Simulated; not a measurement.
A set of 12 reactions (isomerisation), with CCSD(T)/CBS values in kJ/mol:

```csv
reaction,ΔE
`C[SiH](N)O` → `N[SiH2]CO`,225.4
`N[CH]([SiH3])[GeH3]` → `N[CH2][GeH2][SiH3]`,-23.4
`CCCO[SiH3]` → `C[SiH](C)CO`,35.2
`C[Si]1([SiH3])[BH][AlH]1` → `[AlH2][CH]1[SiH2]B1[SiH3]`,7.5
`BOC1CO1` → `BC(=O)CO`,53.9
`C[N]([GeH3])[SiH2]O` → `CO[SiH2][NH][GeH3]`,16.8
`CB(C)N[SiH3]` → `CBNC[SiH3]`,129.5
`CCCO[SiH3]` → `CO[SiH](C)C`,-83.5
`CC[CH](O)[AlH2]` → `CC(C)[O][AlH2]`,-184.4
`B[SiH](B)O` → `BB[SiH2]O`,-53.4
`N#CC(F)F` → `FC1=C(F)N1`,370.1
`[SiH3]C[AsH][SiH3]` → `C[SiH]([SiH3])[AsH2]`,-39.0
```

Calculated with an electronic-structure code (gas phase, PBE0-D4/def2-TZVP geometries, no zero-point term in ΔE). CBS: MP2 limit from def2 TZ/QZ plus the TZ coupled-cluster correction, frozen cores. Functionals use def2-TZVPP. B3LYP here is the variant with VWN-RPA as its local correlation; programs differ in this. For As, Ge outer-core shells are correlated without core-valence functions, which leaves a few kJ/mol of doubt a bond. Scalar relativity is left out up to krypton. Each species was taken in one conformer, which may not be the lowest. Close contacts that the SMILES don't draw, and that count in the energies: H···Al 1.90 Å in `C[Si]1([SiH3])[BH][AlH]1`; H···Al 1.99 Å in `[AlH2][CH]1[SiH2]B1[SiH3]`; O···B 1.73 Å in `BC(=O)CO`; H···B 1.34 Å in `BB[SiH2]O`.

(1) Give the mean, mean absolute and largest difference (level minus CCSD(T)/CBS, kJ/mol) for: B3LYP-D4, ωB97X-V, ωB97M-V, PBE, r2SCAN, B3LYP, HF/def2-TZVPP, MP2/def2-TZVPP, CCSD/def2-TZVPP, CCSD(T)/def2-TZVPP, HF/def2-QZVPP, SCS-MP2/def2-QZVPP, HF/CBS(def2), CCSD/CBS(def2). (Best estimate.)

The largest T1 diagnostic in the set is 0.016, for `C[Si]1([SiH3])[BH][AlH]1` (customary mark 0.02).

CCSD(T)/CBS is a level of theory with its own doubt, and the functionals carry their triple-zeta basis error, so these figures describe this set and don't rank the functionals.

## Answers

(1) The program gave:
| level | mean | mean absolute | largest |
| --- | --- | --- | --- |
| B3LYP-D4 | -2.4 | 4.9 | 15.1 |
| ωB97X-V | -2.1 | 5.7 | 12.4 |
| ωB97M-V | -3.0 | 3.6 | -7.5 |
| PBE | -9.5 | 15.4 | -45.3 |
| r2SCAN | -5.4 | 6.7 | -18.9 |
| B3LYP | -2.4 | 6.2 | 17.3 |
| HF/def2-TZVPP | 11.6 | 23.4 | 85.3 |
| MP2/def2-TZVPP | 2.3 | 5.1 | 13.4 |
| CCSD/def2-TZVPP | 2.9 | 5.5 | 19.2 |
| CCSD(T)/def2-TZVPP | 1.3 | 2.9 | 8.7 |
| HF/def2-QZVPP | 11.5 | 23.7 | 84.3 |
| SCS-MP2/def2-QZVPP | 3.4 | 6.4 | 16.0 |
| HF/CBS(def2) | 11.5 | 23.8 | 84.1 |
| CCSD/CBS(def2) | 1.6 | 3.7 | 13.2 |

Wall times of runs on species here (6 to 15 atoms): PBE0-D4/def2-TZVPP single point (23 runs), 0.85 to 15 s each on 2 to 4 threads, plus one NVIDIA H100 GPU for 2 of the runs; B97M-V/def2-TZVPP single point (13 runs), 1.9 to 17 s each on 2 to 4 threads; MP2/def2-QZVPP single point (23 runs), 4.7 to 45 s each on 2 to 4 threads, plus one NVIDIA H100 GPU for 2 of the runs; CCSD(T)/def2-TZVPP single point (23 runs), 8.5 s to 18 min each on 2 to 4 threads, plus one NVIDIA H100 GPU for 2 of the runs. They ran on various AMD EPYC, Arm Neoverse and Intel Xeon processors (where recorded). Some hosts and some GPUs were shared, and the program was a development build.
